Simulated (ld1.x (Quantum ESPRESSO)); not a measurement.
# Pseudopotential generation for Al: PAW, PBE, scalar-relativistic.

```json
{"Element": "Al (Z = 13)", "Generator": "ld1.x (Quantum ESPRESSO) 7.5", "Type": "PAW", "Functional": "PBE", "Relativity": "scalar-relativistic", "Frozen core": "[Ne]", "Valence charge": "3", "Reference configuration": "3s2 3p1", "Partial waves": "3s (bound): rcut 2.22, rcutus 2.36 bohr; 3s channel at 4.4 Ry: rcut 2.22, rcutus 2.36 bohr; 3p (bound): rcut 1.54, rcutus 1.84 bohr; 3p channel at 0.45 Ry: rcut 1.54, rcutus 1.84 bohr", "Local potential": "all-electron potential smoothed inside 1.74 bohr (lloc = -1)", "Core correction": "Bessel-smoothed model core, default radius (core density twice the valence density)", "Augmentation charge": "PSQ, inside the norm-conserving radii"}
```

All-electron outer shells of the reference configuration (PBE, scalar-relativistic, ld1.x):

```csv
shell,level (eV),outermost node (bohr),outermost maximum (bohr)
2s,-108.17,0.16,0.50
2p,-69.64,–,0.43
3s,-7.75,0.80,2.09
3p,-2.71,0.82,2.64
```

Results:

| Quantity | Value |
| --- | --- |
| Cutoffs needed | 6 Ry and 6 Ry (the cutoffs (Ry, on a coarse ladder) from which the occupation-weighted sum of valence levels, in a spherical-Bessel basis at the reference potential, stays within 10 and 1 mRy of its value at 400 Ry) |
| Ghost test | no extra level below or beside the all-electron valence levels (s, p, d, f tested) (spherical-Bessel basis up to 400 Ry, 20 bohr box) |
| Largest excitation error | -17 meV (all-electron minus pseudo) for 3s1 3p0, out of 7 test configurations |
| Lowest eigenvalue of the overlap operator | 0.70 (s channel) |
| Density cutoff estimated by the generator | 114 Ry |

Generation and tests took about 1.5 s on one core of a shared server CPU.
